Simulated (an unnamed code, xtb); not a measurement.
One start, two levels: CH6Cl2Si2 (intended: SMILES [SiH3]C[SiH](Cl)Cl), torsions set: Si1-C2-Si3-Cl4 = 60 deg, H6-Si1-C2-Si3 = 0 deg.

```xyz
11

Si     0.0266     0.3329     1.5719
C     -0.5684     0.5555    -0.1865
Si     0.3810    -0.5596    -1.3516
Cl     0.1198    -2.5680    -0.8144
Cl    -0.2581    -0.2662    -3.3254
H      1.1002    -0.6711     1.5970
H     -1.0860    -0.1243     2.4175
H      0.5435     1.6099     2.0857
H     -0.4211     1.6119    -0.4910
H     -1.6480     0.3063    -0.2411
H      1.8104    -0.2273    -1.2621
```
Charge 0, spin multiplicity 1.

With GFN2-xTB in xtb the first stationary point (first-order saddle, 109i cm⁻¹; C1) lies 3.98 kcal/mol below the start; after following the imaginary mode down by a further 1.12 kcal/mol, the intended bonds are there; point group C1.

### Question
What does PBE0/def2-TZVP, restricted in the unnamed code give from the same start?

### Answer
The same connectivity: the first stationary point (minimum) lies 3.06 kcal/mol below the start; the intended bonds are there; point group C1.
Distances (Å): Si1–C2 1.882, Si1–H6 1.487, Si1–H7 1.484, Si1–H8 1.486, C2–Si3 1.846, C2–H9 1.096, C2–H10 1.095, Si3–Cl4 2.049, Si3–Cl5 2.051, Si3–H11 1.477; angles (°): C2–Si1–H6 110.0, C2–Si1–H7 110.4, C2–Si1–H8 109.6, H6–Si1–H7 109.1, H6–Si1–H8 108.7, H7–Si1–H8 109.1, Si1–C2–Si3 115.6, Si1–C2–H9 108.7, Si1–C2–H10 109.1, Si3–C2–H9 107.1, Si3–C2–H10 108.9, H9–C2–H10 107.2, C2–Si3–Cl4 110.1, C2–Si3–Cl5 110.5 (the first ones only).  Bonds are judged by distance (1.2 times the sum of covalent radii, 1.32 for bridging hydrogen, 1.5 where pieces are held stiffly; atoms across a flat four-ring of two O, N, S or halogen bridges, and doubly bridged s-block atoms, are not joined).
